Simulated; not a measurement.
`[CH3][Al]([CH3])[F]` + CH₃SH → `C[S][Al]([CH3])[F]` + CH₄ at 298.15 K and 1 bar (ligand exchange at the Al–C bond).

Isolated molecules relaxed with PBE0-D4/def2-TZVP; ΔE leaves out vibrations. CBS: MP2 limit from def2 TZ/QZ plus the TZ coupled-cluster correction, frozen cores. This one scheme is used for every species. Each species was taken in one conformer, which may not be the lowest.

```csv
species,CCSD(T)/CBS energy (Eh),H − E (kJ/mol),S (J/(mol·K))
`[CH3][Al]([CH3])[F]`,-421.62460,213.8,362.5
CH₃SH,-438.22835,133.0,253.2
`C[S][Al]([CH3])[F]`,-819.43373,228.6,386.4
CH₄,-40.46206,127.4,186.2
```

H − E and S are ideal-gas, rigid-rotor, harmonic terms from PBE0-D4/def2-TZVP, for one conformer and one mirror image of each species. 1 Eh = 2625.50 kJ/mol, R = 8.31446 J/(mol·K).

**Question.** By hand: ΔE, ΔH, ΔS and ΔG.

**Answer.** ΔE = (-819.43373) + (-40.46206) − (-421.62460) − (-438.22835) = -0.04284 Eh = -112.5 kJ/mol. Δ(H − E) = 228.6 + 127.4 − 213.8 − 133.0 = 9.2, so ΔH = -103.3 kJ/mol. ΔS = 386.4 + 186.2 − 362.5 − 253.2 = -43.1 J/(mol·K). ΔG = -103.3 − 298.15 × (-43.1)/1000 = -90.4 kJ/mol.

**Question.** By hand: the equilibrium constant, and the temperature at which ΔG would vanish if ΔH and ΔS stayed fixed.

**Answer.** log₁₀ K = −ΔG/(RT ln 10) = 15.8. ΔG = 0 at ΔH/ΔS = 2397 K.

ΔH outweighs TΔS. A doubt of 5 kJ/mol in ΔE shifts log₁₀ K by 0.9 here. Other conformers and mirror images would add mixing entropy, several J/(mol·K) or more a flexible species. Modes under 60 cm⁻¹, often nearly free rotors, make the harmonic entropy too high. These are equilibria of isolated gas molecules and say nothing of rates. Largest T1 diagnostic: 0.011 (customary marks: 0.02 for closed shells, 0.045 for open ones).

Wall-clock times of runs on species here (5 to 11 atoms): PBE0-D4/def2-TZVP relaxation (4 runs), 0.85 to 59 s each; PBE0-D4/def2-TZVP vibrational analysis (4 runs), 1.7 s to 2.5 min each. They ran on 2 to 4 threads of AMD EPYC 9R45 or Intel Xeon 6975P-C (where recorded). Some hosts were shared, so the times are rough. The program was a development build.
